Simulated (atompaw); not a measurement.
Building the PAW (atompaw) potential for Pd (PBE, scalar-relativistic).

Input for atompaw 4.2.0.5:

```
Pd 46
GGA-PBE scalarrelativistic loggrid 1500 logderivrange -9 5 351
5 5 4 0 0 0
5 0 1
5 1 0
4 2 9
0 0 0
c
c
c
v
v
c
c
v
v
c
v
2
2.10 2.00 1.55 1.70
n
n
y
1.15
n
custom rrkj gramschmidtortho sinc
3 0 troulliermartins
1.55
1.55
1.40
2.10
2.10
2.10
PWSCFOUT
UPFDX 0.0125d0 UPFXMIN -7.d0 UPFZMESH 46.d0
END
```

Command:

```bash
atompaw < Pd.input > Pd.log
```

Output (summary file):

```
[... start of the log left out ...]
   Valence                  :     -511.64402517274635

 PAW parameters:
       lmax =            2
         rc =    2.1177763543851991
        irc =         1080
   rc_shape =    2.0106987528628117
    rc_vloc =    1.5512429318089438
    rc_core =    1.7060489413771429
   Vloc: Norm-conserving Troullier-Martins with l= 3;e=   0.0000E+00
   Projector type: RRKJ pseudization + Gram-Schmidt ortho.
   Sinc^2 compensation charge shape zeroed at   2.0107E+00

 Number of basis functions     6
 No.   n  nodes  l      Energy         Cp coeff         Occ
  1    4    3    0   -0.6520597E+01  0.1000000E+01  0.2000000E+01
  2    5    4    0   -0.3200728E+00 -0.1184030E-01  0.1000000E+01
  3    4    2    1   -0.4003358E+01  0.1000000E+01  0.6000000E+01
  4    5    3    1   -0.5821455E-01  0.1071671E+01  0.0000000E+00
  5    4    1    2   -0.4915132E+00  0.1000000E+01  0.9000000E+01
  6  999    2    2    0.1150000E+01  0.7371265E+01  0.0000000E+00

 Eigenvalues of overlap operator (in the basis of projectors):
    1       -2.03001824E+03
    2        1.70084292E-02
    3        4.71766371E-01
    4        5.55366739E-01
    5        1.66491083E+01
    6        2.04229843E+03

The overlap operator has at least one negative eigenvalue!
It might be not positive definite...
Program is stopping.
This probably means that your projectors are too similar
or that your PAW basis is incomplete.
Advice: try to change your input parameters (f.i. : reference energies).
```

The run stopped because the overlap operator built from these waves and projectors is not positive definite.

The run took about 8.2 s on one core of a shared server CPU.
